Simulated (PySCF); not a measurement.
## ³¹P chemical shifts

- geometry: GFN2-xTB
- PBE0/pcSseg-1 with gauge-including orbitals
- program: PySCF 2.14
- one computed conformer, averaged over atoms made equivalent by symmetry, fast rotation or ring inversion, no relativistic terms, no solvent

Shieldings were converted by a linear fit to measured shifts: ³¹P (scatter 18.1 ppm rms vs H3PO4, solution or neat liquid). A few per cent of atoms miss by over 2 rms, more outside the fitted compound classes.

Problem. Give the ³¹P shifts of `CSc1pcpcc1C`, `CSCP(C)(C)=O`, `CSc1cpcc(C)p1`, `CCP1(=N)CC[SiH2]CC1`.

Solution. 
| compound | environment | δ (ppm) |
| --- | --- | --- |
| [CH3:1][S:2][c:3]1[p:4][cH:5][p:6][cH:7][c:8]1[CH3:9] | P6: phosphorus bonded to 2 C, in a 6-membered ring | 199.0 |
| [CH3:1][S:2][c:3]1[p:4][cH:5][p:6][cH:7][c:8]1[CH3:9] | P4: phosphorus bonded to 2 C, in a 6-membered ring | 196.7 |
| CSCP(C)(C)=O | phosphorus bonded to 3 C, O | 17.4 |
| [CH3:1][S:2][c:3]1[cH:4][p:5][cH:6][c:7]([CH3:8])[p:9]1 | P5: phosphorus bonded to 2 C, in a 6-membered ring | 213.7 |
| [CH3:1][S:2][c:3]1[cH:4][p:5][cH:6][c:7]([CH3:8])[p:9]1 | P9: phosphorus bonded to 2 C, in a 6-membered ring | 173.6 |
| CCP1(=N)CC[SiH2]CC1 | phosphorus bonded to 3 C, N, in a 6-membered ring | 5.4 |

Problem. Order these by ³¹P shift, lowest first.
A. CP(C)C(F)(F)F
B. Cc1pcc(N(C)C)s1
C. CN=P1(C[SiH3])CCCC1
D. COC(=O)c1ocpc1C(C)=O

Solution. A (-28.8 ppm, phosphorus bonded to 3 C), C (14.6 ppm, phosphorus bonded to 3 C, N, in a 5-membered ring), D (123.6 ppm, phosphorus bonded to 2 C, in a 5-membered ring), B (198.2 ppm, phosphorus bonded to 2 C, in a 5-membered ring).

Timing: 8 timed runs behind this (PBE0/pcSseg-1 NMR shielding; inputs of 13 to 25 atoms) took 47 s to 3.8 min of wall time each (median 59 s), on one thread of various AMD EPYC and Arm Neoverse processors (where recorded). Some hosts were shared with other jobs, which can slow a run.
